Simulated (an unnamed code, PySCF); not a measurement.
One group Y is varied and pulled off as a radical: Y-Bi(OH)2. All species are isolated molecules in the gas phase. Each species was relaxed from one start; no search for lower structures was made at this level. In the def2 sets, heavy atoms carry core potentials. Strings in code marks are SMILES.

Quantity: electronic energy of isomers of C4H11BiO2 relative to `C[C](C)(C)[Bi]([OH])[OH]`, in kcal/mol.

Level 1: B3LYP-D3(BJ)/def2-TZVP // PBE0-D3(BJ)/def2-SVP (unnamed code)
Level 2: PBE-D3(BJ)/def2-TZVP // PBE0-D3(BJ)/def2-SVP (unnamed code)
Level 3: frozen-core MP2/def2-TZVPP // PBE0-D3(BJ)/def2-SVP (unnamed code)
Level 4: PBE/6-31G* (LANL2DZ on Bi) // PBE0-D3(BJ)/def2-SVP (PySCF)

```tsv
species	level 2	level 3	level 4
`CCC[CH2][Bi]([OH])[OH]`	3.14	5.81	1.82
```

### Question
What does level 1 give for each?

### Answer

- `CCC[CH2][Bi]([OH])[OH]`: 3.28
